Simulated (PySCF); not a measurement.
Steps of a relaxation of [Bi(NC)3]2+

[Bi(NC)3]2+ (singlet). PySCF 2.14.0, RKS r2SCAN, Bi def2-SVP with ECP60, N def2-SVP, C def2-SVP; non-relativistic Hamiltonian with scalar-relativistic core potentials where named; density fitting; no spin-orbit coupling. Origin of the start: template. Columns: position (Å) and force (eV/Å). Energies are counted from the last step; some of the 5 steps are shown. Forces carry noise of the integration grid, about 0.01 to 0.03 eV/Å.

Run from Python with OMP_NUM_THREADS=2. Where DIIS fails, smearing, a level shift and second-order steps follow.
It took 6 min on 2 threads of Intel(R) Xeon(R) Processor @ 2.50GHz (Skylake/Cascade Lake) (shared host), from the converged density of the start.

```xyz
7
step 0  E = 0.078 eV
Bi    0.0000    0.0000    0.0000     0.01    0.00    0.00
N     2.1948    0.0000    0.0000    -0.87    0.00    0.00
C     3.3748    0.0000    0.0000     1.52    0.00    0.00
N    -1.0974    1.9008    0.0000     0.43   -0.75    0.00
C    -1.6874    2.9227    0.0000    -0.76    1.31    0.00
N    -1.0974   -1.9008    0.0000     0.43    0.75    0.00
C    -1.6874   -2.9227    0.0000    -0.76   -1.31    0.00
```

```xyz
7
step 1  E = 0.031 eV
Bi    0.0000    0.0000    0.0000     0.00    0.00    0.00
N     2.2219    0.0000    0.0000     1.33    0.00    0.00
C     3.4273    0.0000    0.0000    -1.11    0.00    0.00
N    -1.1109    1.9243    0.0000    -0.66    1.15    0.00
C    -1.7136    2.9681    0.0000     0.55   -0.96    0.00
N    -1.1110   -1.9242    0.0000    -0.66   -1.14    0.00
C    -1.7137   -2.9681    0.0000     0.55    0.96    0.00
```

```xyz
7
step 3  E = 0.000 eV
Bi    0.0000    0.0000    0.0000     0.00    0.00    0.00
N     2.2471    0.0000    0.0000    -0.01    0.00    0.00
C     3.4388    0.0000    0.0000     0.04    0.00    0.00
N    -1.1235    1.9461    0.0000     0.01   -0.02    0.00
C    -1.7194    2.9781    0.0000    -0.02    0.03    0.00
N    -1.1236   -1.9461    0.0000     0.01    0.02    0.00
C    -1.7195   -2.9781    0.0000    -0.02   -0.03    0.00
```

Question: Where does the relaxation end?

Answer: It converges at step 4 in D3h:
```xyz
7
step 4  E = 0
Bi    0.0000    0.0000    0.0000
N     2.2489    0.0000    0.0000
C     3.4409    0.0000    0.0000
N    -1.1244    1.9476    0.0000
C    -1.7204    2.9799    0.0000
N    -1.1245   -1.9476    0.0000
C    -1.7205   -2.9799    0.0000
```

Question: How did the contacts change?

Answer: 
```tsv
contact	start (Å)	end (Å)
Bi1–N2 (NC)	2.195	2.249
Bi1–N4 (NC)	2.195	2.249
Bi1–N6 (NC)	2.195	2.249
```


No frequency check is given that shows the relaxed geometry to be a minimum.
